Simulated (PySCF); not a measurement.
F$_{3}$La, singlet, at a GFN2-xTB geometry (such geometries of metal compounds can be far from the true shape) (core potentials on La).

The PySCF input:
```python
from pyscf import gto, scf, dft

mol = gto.Mole()
mol.atom = '''
    La    0.03101627   -0.05651823   -0.13480663
    F    -1.70864996   -0.89419144    0.33144867
    F    -0.05107305    1.90142145   -0.45924858
    F     1.56328666   -0.64928125    0.98157523
'''
mol.basis = 'def2-sv(p)'
mol.ecp = {'La': 'def2-sv(p)'}
mol.verbose = 3
mol.build()

mf = dft.RKS(mol)
mf.xc = 'b3lyp'
mf.kernel()
mf.analyze()
```

Question: What is the computed nuclear repulsion energy (B3LYP/def2-SV(P) (PySCF))?

Answer: 117.5673 Eh

Question: Predict the total energy from B3LYP/def2-SV(P).

Answer: -331.0645 Eh

Question: What is the computed number of basis functions (B3LYP/def2-SV(P))?

Answer: 67

Question: Give the HOMO-LUMO gap at the level B3LYP/def2-SV(P).

Answer: 7.12 eV
